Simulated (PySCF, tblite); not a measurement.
Isomers of C4H14FNSi2, one GFN2-xTB conformer each. Single-point energies are computed at PBE0/pcSseg-1 (PySCF, gas phase, no added dispersion term), electronic only.

Task: Rank them by PBE0/pcSseg-1 energy, lowest first (kcal/mol).
A. `[CH3:1][NH:2][CH2:3][C@@H:4]([SiH3:5])[Si@H:6]([CH3:7])[F:8]` with C1–N2–C3–C4 85°, N2–C3–C4–Si5 35°, C3–C4–Si6–C7 53°
B. `[CH3:1][SiH2:2][CH2:3][C@H:4]([CH2:5][F:6])[SiH2:7][NH2:8]` with C1–Si2–C3–C4 -169°, Si2–C3–C4–C5 -69°, C3–C4–C5–F6 177°, C3–C4–Si7–N8 -58°, C4–Si7–N8–H -51° and 174°
C. `[CH3:1][C@H:2]([NH2:3])[CH2:4][SiH2:5][SiH2:6][CH2:7][F:8]` with C1–C2–N3–H 62° and -56°, C1–C2–C4–Si5 -179°, C2–C4–Si5–Si6 -52°, C4–Si5–Si6–C7 95°, Si5–Si6–C7–F8 45°

Result: A (0.0), B (22.4), C (45.6).

As drawn, the lowest has an Si–F bond, which the highest lacks; the highest has an Si–Si bond, which the lowest lacks. GFN2-xTB itself gives, in the same order: 0.0, 23.5, 45.3. Both levels put the same isomer lowest; measured from each level's own lowest isomer, the values differ by up to 1.1 kcal/mol (C[SiH2]C[C@H](CF)[SiH2]N: 23.5 against 22.4).

Task: Which frontier levels, dipoles and rotational constants go with these structures?

Result: 
```json
{"SMILES": "CNC[C@@H]([SiH3])[Si@H](C)F", "HOMO (eV, PBE0/pcSseg-1)": "-6.96", "LUMO (eV)": "0.90", "dipole (D)": "3.60", "A, B, C (MHz)": "2018, 845.2, 693.4"}
{"SMILES": "C[SiH2]C[C@H](CF)[SiH2]N", "HOMO (eV, PBE0/pcSseg-1)": "-7.33", "LUMO (eV)": "0.64", "dipole (D)": "2.15", "A, B, C (MHz)": "1679, 734.3, 541.0"}
{"SMILES": "C[C@H](N)C[SiH2][SiH2]CF", "HOMO (eV, PBE0/pcSseg-1)": "-7.22", "LUMO (eV)": "0.05", "dipole (D)": "4.09", "A, B, C (MHz)": "1941, 782.8, 687.6"}
```

Task: What happens when harmonic zero-point energies from GFN2-xTB frequencies are added?

Result: 
```csv
SMILES,ZPE (kcal/mol),electronic (kcal/mol),with ZPE (kcal/mol)
CNC[C@@H]([SiH3])[Si@H](C)F,107.6,0.0,0.0
C[SiH2]C[C@H](CF)[SiH2]N,106.6,22.4,21.4
C[C@H](N)C[SiH2][SiH2]CF,107.7,45.6,45.7
```

The zero-point energies span 1.1 kcal/mol. The order is unchanged.

Wall times with 22 atoms in the input: PBE0/pcSseg-1 NMR shielding in PySCF (3 runs), 42 to 93 s each. They ran on one thread of Arm Neoverse N1 or Arm Neoverse V1. Each time covers all that its run computed. The hosts were shared, so the times are rough.
